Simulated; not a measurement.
The numbers below are computed, except where a source is named.
S+, configuration [Ne] 3s2 3p3.

Code: a radial shooting solver on a logarithmic mesh with Libxc functionals. Model: scalar-relativistic Kohn-Sham, r2SCAN, spin-polarised, spherical densities, finite nucleus; open shells are filled with parallel spins first; meta-GGA in the generalised Kohn-Sham scheme; Fermi nuclear charge, rms radius 3.2611 fm.

Energy parts (hartree):
total: -398.85288
kinetic: 400.42441
electron-nucleus: -944.95138
Hartree: 171.08852
exchange-correlation: -25.41442

Orbitals (lengths in bohr, moments of r in powers of bohr; r(90%) holds 90 % of the orbital's charge):
| orbital | occ. | eigenvalue (hartree) | <r^4> | <r> | r(90%) |
|---|---|---|---|---|---|
| 1s up | 1 | -89.34207 | 0.0004141 | 0.09688 | 0.173 |
| 1s down | 1 | -89.31876 | 0.0004136 | 0.09686 | 0.173 |
| 2s up | 1 | -8.37967 | 0.1334 | 0.4768 | 0.746 |
| 2s down | 1 | -8.36614 | 0.1323 | 0.4770 | 0.747 |
| 2p up | 3 | -6.28124 | 0.1290 | 0.4415 | 0.734 |
| 2p down | 3 | -6.25432 | 0.1272 | 0.4416 | 0.734 |
| 3s up | 1 | -1.10160 | 15.43 | 1.638 | 2.46 |
| 3s down | 1 | -0.93206 | 16.78 | 1.658 | 2.50 |
| 3p up | 3 | -0.67842 | 28.36 | 1.865 | 2.86 |
| 3p down | 0 | -0.51961 | 32.31 | 1.912 | 2.96 |

The highest occupied level is 3p up at -18.461 eV. The electron density at the nucleus is 2953 e/bohr^3 (large components only). The spin density at the nucleus is 0.0752 e/bohr^3 (1s -0.4551, 2s 0.4435, 3s 0.0868).

The calculation behind this took 0.17 s on one thread (processor not recorded).
